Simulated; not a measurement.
All-electron atom: the lawrencium ion Lr+ in [Rn] 5f14 7s2. Method: Dirac Kohn-Sham, Slater X-alpha with alpha = 0.753, spin-unpolarised, spherical densities, finite nucleus; Fermi nuclear charge, rms radius 5.95 fm (estimated from 0.836 A^(1/3) + 0.57 fm); computed with a radial shooting solver on a logarithmic mesh with Libxc functionals.

Radial electron density D(r) = 4 pi r^2 rho(r):

```
   r/bohr * D(r) (the largest magnitude, 204, reaches the edge; | marks zero)
 0.000919 |          *
 0.001255 |              *
 0.001729 |                    *
 0.002362 |                           *
 0.003253 |                                   *
 0.004444 |                                         *
 0.006071 |                                             *
  0.00836 |                                             *
  0.01142 |                                         *
  0.01573 |                                       *
  0.02149 |                                           *
  0.02959 |                                                    *
  0.04043 |                                                     *
  0.05523 |                                             *
  0.07606 |                                                *
   0.1039 |                                                      *
   0.1431 |                                         *
   0.1955 |                                     *
   0.2692 |                                       *
   0.3678 |                     *
   0.5024 |              *
   0.6919 |             *
   0.9453 |       *
    1.302 |   *
    1.778 | *
    2.449 |*
    3.346 *
    4.571 *
    6.295 *
      8.6 *
```

D(r) has 5 maxima, at r = 0.00696, 0.0356, 0.101, 0.243, 0.544 bohr, and minima at 0.0154, 0.0623, 0.175, 0.502 bohr, inside which lie 2.16, 10.73, 30.28, 64.27 electrons.

Run time: the calculation behind this took 0.25 s on one thread (processor not recorded).
